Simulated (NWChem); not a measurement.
```
                 SMILES  formula  geometry optimised at
-  --------------------  -------  ---------------------
A           [SH][Sr][F]    SrHSF          PBE0/def2-SVP
B  [NH]=[Zr]([NH2])[OH]  ZrN2H4O          PBE0/def2-SVP
C           [I][Cd][SH]    CdHSI          PBE0/def2-SVP
D              [Se](I)C   CH3ISe          PBE0/def2-SVP
```

**Question.** Rank by dipole moment, lowest first, as NWChem gives it at RPBE/def2-SVP; def2 core potentials past Kr. Flexible species stand in one conformer each, which need not be the lowest.

**Answer.** C (1.02 D), D (1.70 D), B (2.02 D), A (6.22 D)
